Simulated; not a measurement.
A geometry optimisation was started from the structure below. CH8Si3, drawn as C/[SiH]=[SiH]\[SiH3].

```xyz
12

Si    -1.2124    -1.0298    -0.0445
Si     0.7885    -1.2568     0.1787
Si     2.1090     0.5433     0.1744
C     -1.9306     0.6801    -0.2512
H     -2.0941    -2.2062    -0.0436
H      1.3667    -2.5987     0.3424
H      2.8293     0.6251     1.4537
H      1.2843     1.7477    -0.0039
H      3.0742     0.4398    -0.9300
H     -1.6836     1.2935     0.6395
H     -3.0322     0.6083    -0.3588
H     -1.4991     1.1539    -1.1567
```
Charge 0, spin multiplicity 1.

Q: What does the optimisation end at, by B3LYP (VWN5)/def2-TZVP, restricted?

A: After 8 energy evaluations the energy has fallen by 6.85 kcal/mol and the intended bonds are there. The end point (Cs): saddle of order 2, 133i, 64i cm⁻¹. The lowest imaginary mode moves mainly H10, H12, H11. The symmetry of the start probably held the run here.
Displaced along the imaginary mode, the structure relaxes by a further 1.17 kcal/mol and now the bonds are those of the previous point (now against before: another conformation, C–Si–Si–Si torsions 30° against 0°). The end point (C1): minimum.

Final geometry:
```xyz
12

Si    -1.2037    -0.9777    -0.3021
Si     0.8083    -1.2328     0.4451
Si     2.3235     0.5324     0.3234
C     -2.1349     0.6525    -0.3296
H     -2.1107    -2.1482    -0.3789
H      1.3620    -2.6017     0.3045
H      3.1697     0.5824     1.5420
H      1.5547     1.7985     0.2347
H      3.2263     0.4365    -0.8511
H     -1.4538     1.4939    -0.1991
H     -2.8861     0.6866     0.4626
H     -2.6521     0.7752    -1.2843
```

Another start of this set ends 1.13 kcal/mol lower at this level ([SiH2]=C([SiH3])[SiH3]; C2v). Bonds are judged by distance (1.2 times the sum of covalent radii, 1.32 for bridging hydrogen, 1.5 where pieces are held stiffly; atoms across a flat four-ring of two O, N, S or halogen bridges, and doubly bridged s-block atoms, are not joined).
